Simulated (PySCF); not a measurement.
**Fm(98+) (fermium, charge +98): Hartree-Fock from Schrödinger to Dirac-Coulomb-Breit**

Occupied: 1s1/2. Hartree-Fock calculated with PySCF 2.14 in an uncontracted even-tempered set (18 s from 36 bohr⁻², ratio 2.3; 16 p from 43 bohr⁻², ratio 2.3), Gaussian nucleus throughout. NR is non-relativistic, sf-X2C the spin-free one-electron X2C Hamiltonian, X2C adds the bare one-electron spin-orbit term, X2C-SNSO screens it by Boettger's factors, DC is four-component Dirac-Coulomb, and the Gaunt and Breit terms are added at first order (total energies over the DC spinors, levels after relaxing the spinors in that mean field). QED terms are absent. Levels marked empty are virtual spinors of this ion.

| level (eV) | NR | sf-X2C | X2C | X2C-SNSO |
| --- | --- | --- | --- | --- |
| 1s1/2 | -134339.0 | -158707.4 | -158707.4 | -158707.4 |
| 2s1/2 (empty) | -32935.5 | -40561.4 | -40561.4 | -40561.4 |
| 2p1/2 (empty) | -32748.9 | -35403.5 | -40344.7 | -40274.4 |
| 2p3/2 (empty) | -32748.9 | -35403.5 | -33823.0 | -33837.1 |
| 3s1/2 (empty) | -14590.6 | -17195.8 | -17195.8 | -17195.8 |

Problem. Where do the four-component calculations put these levels?

Solution. 1s1/2: DC -158960.8, DC+Gaunt -158522.7, DC+Breit -158522.7; 2s1/2 (empty): DC -40597.2, DC+Gaunt -40543.5, DC+Breit -40550.3; 2p1/2 (empty): DC -40273.2, DC+Gaunt -40162.8, DC+Breit -40175.6; 2p3/2 (empty): DC -33853.0, DC+Gaunt -33808.1, DC+Breit -33821.1; 3s1/2 (empty): DC -17206.0, DC+Gaunt -17191.4, DC+Breit -17193.4 (eV).

| Hamiltonian | E (hartree) | E − E(DC) (hartree) | CPU seconds |
| --- | --- | --- | --- |
| NR | -9936.0018 | 1828.3770 | 0.61 |
| sf-X2C | -11755.0061 | 9.3726 | 0.39 |
| X2C | -11755.0061 | 9.3726 | 0.38 |
| X2C-SNSO | -11755.0061 | 9.3726 | 0.39 |
| DC | -11764.3787 | 0.0000 | 7.3 |
| DC+Gaunt | -11748.1860 | 16.1927 | 12 |
| DC+Breit | -11748.1860 | 16.1927 | 110 |

Weight of the small component: 1s1/2 0.156, 2s1/2 0.0397, 2p1/2 0.0397, 2p3/2 0.0333, 3s1/2 0.0168.

Koopmans' value for the highest occupied level at DC+Breit: 158522.7 eV, against an ionisation energy of 158171 ± 6 eV (theoretical estimate listed by NIST; NIST Atomic Spectra Database, ionization energies); the former lacks relaxation, correlation, QED and recoil.

The whole ladder took 130 s of wall time on 1 thread of Neoverse-N1 (shared host), launched as `OMP_NUM_THREADS=1 python relrun2.py TASK.json OUT` (a driver that calls PySCF for each Hamiltonian).
